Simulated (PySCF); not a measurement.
Lowest empty level (eV) of eight compounds of closed-shell metals: PBE beside M06-2X, computed with PySCF for isolated molecules in the bases named; differences from unrounded values. The eight are the first of their class met in an unordered collection, after screening for sound electronic states; none was chosen by its value. Each molecule has one DFT geometry for both levels.

```json
[
 {"molecule": "Zn(Cl)(SMe) (CH₃ClSZn), SMILES C[S][Zn][Cl]", "basis": "def2-TZVP", "M06-2X": "-0.61"},
 {"molecule": "Zn(Me)(GeH3) (CH6GeZn), SMILES [GeH3][Zn][CH3]", "basis": "def2-TZVPD", "M06-2X": "-0.43"},
 {"molecule": "C3H6AlCl, SMILES [CH2](C=C)[AlH][Cl]", "basis": "def2-TZVP", "M06-2X": "-0.06"},
 {"molecule": "Cl2GaH3Si, SMILES [SiH3][Ga]([Cl])[Cl]", "basis": "def2-TZVP", "M06-2X": "-1.48"},
 {"molecule": "Al(H)(Me)(NCO) (C2H4AlNO), SMILES [N](=C=O)[AlH][CH3]", "basis": "def2-TZVP", "M06-2X": "-0.81"},
 {"molecule": "Al(All)(F)(OH) (C3H6AlFO), SMILES [Al]([CH2]C=C)([F])[OH]", "basis": "def2-TZVP", "M06-2X": "0.04"},
 {"molecule": "Al(GeH3)2(H) (AlGe2H7), SMILES [GeH3][AlH][GeH3]", "basis": "def2-TZVP", "M06-2X": "-1.79"},
 {"molecule": "Al(Me)(vinyl)(OH) (C₃H₇AlO), SMILES C=[CH][Al]([CH3])[OH]", "basis": "def2-TZVP", "M06-2X": "-0.25"}
]
```

Q: Estimate the PBE values and say how PBE differs from M06-2X over the set. (An estimate is asked for; the answer gives what the named calculation found.)

A: 
| molecule | PBE | difference |
|---|---|---|
| Zn(Cl)(SMe) (CH₃ClSZn), SMILES C[S][Zn][Cl] | -2.09 | -1.48 |
| Zn(Me)(GeH3) (CH6GeZn), SMILES [GeH3][Zn][CH3] | -1.46 | -1.03 |
| C3H6AlCl, SMILES [CH2](C=C)[AlH][Cl] | -1.72 | -1.67 |
| Cl2GaH3Si, SMILES [SiH3][Ga]([Cl])[Cl] | -2.82 | -1.34 |
| Al(H)(Me)(NCO) (C2H4AlNO), SMILES [N](=C=O)[AlH][CH3] | -2.08 | -1.27 |
| Al(All)(F)(OH) (C3H6AlFO), SMILES [Al]([CH2]C=C)([F])[OH] | -1.51 | -1.54 |
| Al(GeH3)2(H) (AlGe2H7), SMILES [GeH3][AlH][GeH3] | -3.09 | -1.30 |
| Al(Me)(vinyl)(OH) (C₃H₇AlO), SMILES C=[CH][Al]([CH3])[OH] | -1.84 | -1.59 |
PBE lies below M06-2X in 8 and above it in 0 of the eight; the mean signed difference is -1.40 and the largest -1.67 eV.
